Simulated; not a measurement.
`C[O][SnH]([SH])[Cl]` + CH₃NH₂ → `C[NH][SnH]([Cl])[O]C` + H₂S  (ligand exchange at the Sn–S bond)

Program: an electronic-structure code. Geometries: PBE0-D4/def2-TZVP. ΔE: electronic, gas phase. CCSD(T)/CBS adds triple-zeta CCSD(T) − MP2 to the extrapolated MP2 energy (def2 sets, frozen cores). This one scheme is used for every species. Functionals use def2-TZVPP. Elements past krypton have def2 core potentials. For Sn outer-core shells are correlated without core-valence functions, which leaves a few kJ/mol of doubt a bond. Each species was taken in one conformer, which may not be the lowest.

`C[O][SnH]([SH])[Cl]`:

```xyz
10

C     1.677    0.016   -0.072
O     0.783   -0.758    0.697
Sn   -1.139   -0.583    0.457
S    -1.791    1.706    0.620
Cl   -1.595   -1.204   -1.738
H     1.651   -0.264   -1.132
H     1.473    1.091    0.010
H     2.686   -0.168    0.305
H    -1.851   -1.642    1.568
H    -1.894    1.805   -0.716
```

CH₃NH₂:

```xyz
7

C    -0.154    0.401   -0.372
N     0.541   -0.556    0.472
H    -1.247    0.427   -0.254
H     0.063    0.184   -1.420
H     0.226    1.405   -0.169
H     0.211   -1.495    0.292
H     0.361   -0.366    1.450
```

`C[NH][SnH]([Cl])[O]C`:

```xyz
14

C     0.015   -0.027   -2.372
N     0.564   -0.242   -1.044
Sn    0.394    1.125    0.411
Cl   -1.756    1.968    0.120
O     0.480    0.137    2.086
C    -0.379   -0.959    2.309
H     0.630    0.613   -3.019
H    -0.119   -0.988   -2.879
H    -0.972    0.433   -2.291
H     1.473   -0.683   -1.072
H     1.491    2.410    0.591
H    -1.412   -0.635    2.485
H    -0.029   -1.484    3.202
H    -0.380   -1.668    1.472
```

H₂S:

```xyz
3

S    -0.168    0.557   -0.213
H    -0.638   -0.250    0.749
H     0.806   -0.307   -0.536
```

```csv
level,ΔE (eV)
r2SCAN,0.74
SCS-MP2/def2-QZVPP,0.64
HF/CBS(def2),0.72
CCSD/CBS(def2),0.65
```

Task: What does CCSD(T)/CBS give? (Best estimate.)

Result: Computed: +0.65 eV. The listed levels differ from it by 0.09, -0.01, 0.07, 0.00 eV.

Largest T1 diagnostic among the species: 0.013.

The D4 term adds −0.03 eV with B3LYP and −0.02 eV with PBE0; it sums over pairs of atoms, weighted by their polarisabilities, and B3LYP, whose exchange is more repulsive, gets the larger term. In def2-TZVPP, CCSD(T) changes the Hartree–Fock value by −0.11 eV (the triples alone add −0.01 eV) and MP2 changes it by −0.08 eV.

B3LYP here is the variant with VWN-RPA as its local correlation; programs differ in this.

CCSD(T)/CBS has its own doubt, a few kJ/mol and more with outer-core shells, so smaller differences from it don't rank the levels.

Wall times of runs on species here (3 to 14 atoms): PBE0-D4/def2-TZVPP single point (4 runs), 0.25 to 10 s each on 2 to 4 threads, plus one NVIDIA H100 GPU for one of the runs; CCSD(T)/def2-QZVPP single point, 8 s on 2 threads; MP2/def2-QZVPP single point (3 runs), 4.9 to 18 s each on 2 to 4 threads, plus one NVIDIA H100 GPU for one of the runs; CCSD(T)/def2-TZVPP single point (4 runs), 0.3 to 86 s each on 2 to 4 threads, plus one NVIDIA H100 GPU for one of the runs; PBE0-D4/def2-TZVP relaxation (4 runs), 0.6 to 40 s each on 2 to 4 threads, plus one NVIDIA H100 GPU for one of the runs; PBE0-D4/def2-TZVP vibrational analysis (3 runs), 2.9 s to 2.4 min each on 2 to 4 threads. The processor was AMD EPYC 7R13 (where recorded). Some hosts and some GPUs were shared, and the program was a development build.
